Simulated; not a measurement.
Exchange energies: the exact (Fock) value of the Kohn-Sham orbitals and density-functional approximations, as 100 (|E| - |E exact|)/|E exact|, negative where the magnitude is too small. Species: Ra+ [Rn] 7s1; Mg+ [Ne] 3s1. Method: non-relativistic Kohn-Sham, PBE, spin-polarised, spherical densities, point nucleus; computed with a radial shooting solver on a logarithmic mesh with Libxc functionals. Every spin shell is full or empty, so the densities are truly spherical. Functionals are evaluated on that one density, not self-consistently.

functional            Ra+       Mg+
exact (hartree)  -401.218  -15.8192
LDA                 -3.69     -8.57
B88                 +0.02     +0.13
revPBE              -0.30     +0.08
OPTX                +1.95     +0.06
WC                  -0.64     -1.65
B86b                -0.05     +0.23
APBE                +0.19     +0.78
revTPSS             -0.94     -0.18
MS2                 -0.71     +0.33
Tao-Mo              -0.87     +0.15
MVS                 +0.03     -0.08

Time and hardware: of two timed runs behind this, the shorter needed 0.19 s of wall time and the longer 0.54 s, on one thread (processor not recorded).
